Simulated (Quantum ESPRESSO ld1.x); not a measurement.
Values are calculated unless marked as measured or tabulated.
Task: Spin polarisation of the 6p2 shell in the polonium ion Po2+. Start: [Hg] 6p(up 1, down 1); electrons of 6p are moved from spin down to spin up, other shells keep equal spins. Level of theory: non-relativistic Kohn-Sham, LDA (Slater exchange, Perdew-Zunger correlation), spin-polarised, spherical densities, point nucleus (ld1.x of Quantum ESPRESSO 7.5). Estimate the energy gained and the exchange splitting at a moment of 2 Bohr magnetons.

Result: At moment 2 the spin-polarisation energy is -0.604 eV and the 6p exchange splitting 1.238 eV, that is 0.619 eV per Bohr magneton; E = -I m^2/4 would give I = 0.604 eV.

Of two timed runs behind this, the shorter needed 0.63 s of wall time and the longer 0.7 s, on one thread (processor not recorded).
